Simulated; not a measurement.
`NB/N=C/O` and `C/N=C/O` differ in one atom or group.

PBE0-D4/def2-TZVP geometries, multiplicity 1. Each molecule was computed in one conformer, which needn't be the lowest.

```csv
property,`NB/N=C/O`
HOMO–LUMO gap (PBE/def2-TZVPP) / eV,4.64
LUMO energy (ωB97M-V/def2-TZVPP) / eV,1.90
HOMO–LUMO gap (ωB97M-V/def2-TZVPP) / eV,11.68
HOMO–LUMO gap (B3LYP/def2-TZVPP) / eV,6.68
LUMO energy (PBE/def2-TZVPP) / eV,-1.31
"ideal-gas entropy at 298 K and 1 bar (rigid rotor, harmonic PBE0-D4/def2-TZVP) / J/(mol·K)",312
```

(1) What does the change do to each property? (An estimate is asked.)

Answers

(1) The program gave:
```json
{"property": "HOMO–LUMO gap (PBE/def2-TZVPP) / eV", "`C/N=C/O`": "5.65", "shift": "1.01"}
{"property": "LUMO energy (ωB97M-V/def2-TZVPP) / eV", "`C/N=C/O`": "2.78", "shift": "0.88"}
{"property": "HOMO–LUMO gap (ωB97M-V/def2-TZVPP) / eV", "`C/N=C/O`": "12.69", "shift": "1.01"}
{"property": "HOMO–LUMO gap (B3LYP/def2-TZVPP) / eV", "`C/N=C/O`": "7.67", "shift": "0.99"}
{"property": "LUMO energy (PBE/def2-TZVPP) / eV", "`C/N=C/O`": "-0.55", "shift": "0.76"}
{"property": "ideal-gas entropy at 298 K and 1 bar (rigid rotor, harmonic PBE0-D4/def2-TZVP) / J/(mol·K)", "`C/N=C/O`": "284", "shift": "-28"}
```

With PBE0 the HOMO falls by 0.22 eV and the LUMO rises by 0.83 eV, so the gap widens by about 1.05 eV. PBE moves the HOMO by -0.24 eV and ωB97M-V by -0.12 eV. The zero-point energy changes by -8.2 kJ/mol with -3 modes.

B3LYP here is the variant with VWN-RPA as its local correlation; programs differ in this.

Positive LUMOs are unbound, so they and the gaps depend on the basis.

Wall-clock times of runs on species here (9 to 10 atoms): PBE0-D4/def2-TZVPP single point (2 runs), 1.2 to 3.6 s each; B97M-V/def2-TZVPP single point (2 runs), 3 to 12 s each; wB97M-V/def2-TZVPP single point (2 runs), 4 to 14 s each; PBE0-D4/def2-TZVP relaxation (2 runs), 11 to 37 s each; PBE0-D4/def2-TZVP vibrational analysis (2 runs), 50 s to 2.7 min each. They ran on 2 threads of Arm Neoverse V1 or Intel Xeon 6975P-C. The hosts were shared with other jobs. The program was a development build.
